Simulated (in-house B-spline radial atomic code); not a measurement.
Ionisation energies with and without relativity, with size and susceptibility from the Dirac run. Dirac energy differences include first-order Breit, QED and recoil terms. NIST's values go from ground level to ground level; the uncertainty of those that are theory runs from under 0.1 % in few-electron ions to several per cent in heavy many-electron ones. Computed with an all-electron radial atomic-structure program (B-spline basis): non-relativistic Hartree-Fock and Dirac-Hartree-Fock, averages of the configuration (point nuclei without relativity, finite nuclei with it).

```
 ion      configuration     configuration after  ionisation non-relativistic (eV)  ionisation Dirac Breit and QED (eV)  tabulated value (eV)  tabulated kind  radius at density 0.001 (bohr)  diamagnetic susceptibility (10⁻⁶ cm³/mol)
 V2+           [Ar] 3d3                [Ar] 3d2                             27.34                                27.18               29.3111        measured                           3.092                                    -13.089
Zn2+          [Ar] 3d10                [Ar] 3d9                             37.48                                37.15               39.7233        measured                           2.785                                    -11.669
 I2+  [Kr] 4d10 5s2 5p3       [Kr] 4d10 5s2 5p2                             28.38                                28.53                 29.57        measured                           3.938                                    -33.456
Pr2+           [Xe] 4f3                [Xe] 4f2                                 ?                                    ?                     ?        measured                               ?                                          ?
Nd2+           [Xe] 4f4                [Xe] 4f3                             22.05                                18.68                 22.09  semi-empirical                           3.578                                    -33.099
Gd2+       [Xe] 4f7 5d1                [Xe] 4f7                             19.56                                18.92                 20.54  semi-empirical                           3.707                                    -33.677
Ac2+           [Rn] 7s1  [Xe] 4f14 5d10 6s2 6p6                                 ?                                    ?                     ?  semi-empirical                               ?                                          ?
Md2+          [Rn] 5f13               [Rn] 5f12                             33.41                                24.12                  24.3  semi-empirical                           3.444                                    -40.687
```

Question: Fill in the row of Pr2+.

Answer: ionisation non-relativistic (eV): 21.26; ionisation Dirac Breit and QED (eV): 18.02; tabulated value (eV): 21.6237; radius at density 0.001 (bohr): 3.621; diamagnetic susceptibility (10⁻⁶ cm³/mol): -33.67.

Question: Fill in the row of Ac2+.

Answer: ionisation non-relativistic (eV): 15.12; ionisation Dirac Breit and QED (eV): 16.60; tabulated value (eV): 17.436; radius at density 0.001 (bohr): 4.602; diamagnetic susceptibility (10⁻⁶ cm³/mol): -54.848.

Timing: 32 timed runs behind this needed 0.04 to 2.3 s of wall time each (median 0.72 s), on one thread (processor not recorded).
